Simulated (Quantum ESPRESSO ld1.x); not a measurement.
The thorium ion Th+, 89 electrons, occupied as [Rn] 5f2 6d1 (not the ground configuration). Method: scalar-relativistic Kohn-Sham, LDA (Slater exchange, Perdew-Wang correlation), spin-polarised, spherical densities, point nucleus; open shells are filled with parallel spins first; computed with ld1.x of Quantum ESPRESSO 7.5.

X-ray form factor f0, the Fourier transform of the density (f0(0) = 89):

sin(theta)/lambda (1/angstrom),f0 (electrons)
0.05,87.682
0.1,84.315
0.15,79.966
0.2,75.405
0.25,71.038
0.3,67.029
0.4,60.093
0.5,54.227
0.6,49.105
0.8,40.715
1,34.366
1.25,28.229
1.5,23.384
2,17.048

Time and hardware: the run behind this took 2.6 s of wall time on one thread (processor not recorded).
